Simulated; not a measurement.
Reaction (isomerisation): `FC(F)[SiH2][SiH3]` → `F[SiH2]C[SiH2]F`

Computed with an electronic-structure code on PBE0-D4/def2-TZVP structures; ΔE is electronic, products minus reactants. CCSD(T)/CBS adds triple-zeta CCSD(T) − MP2 to the extrapolated MP2 energy (def2 sets, frozen cores). Functionals use def2-TZVPP. B3LYP here is the variant with VWN-RPA as its local correlation; programs differ in this. Each species was taken in one conformer, which may not be the lowest.

CCSD(T)/CBS gives -4.73 eV.

Q: Another level gave -4.46 eV. Which?
A. B2PLYP/def2-TZVPP
B. B3LYP/def2-TZVPP
C. MP2/def2-TZVPP
D. PBE0-D4/def2-TZVPP

A: B. B3LYP -4.46, MP2/def2-TZVPP -4.92, B2PLYP -4.64, PBE0-D4 -4.34 eV.

Largest T1 diagnostic among the species: 0.013.

From PBE to PBE0 (25 % exact exchange), in def2-TZVPP and without D4, ΔE moves by −0.20 eV.

CCSD(T)/CBS has its own doubt, a few kJ/mol and more with outer-core shells, so smaller differences from it don't rank the levels.

Wall times of runs on species here (11 atoms): PBE0-D4/def2-TZVPP single point (2 runs), 2.2 to 3.4 s each; CCSD(T)/def2-TZVPP single point (2 runs), 1.7 to 2.9 min each. They ran on 4 threads of AMD EPYC 9B14 or Arm Neoverse V1. The hosts were shared, and the program was a development build.
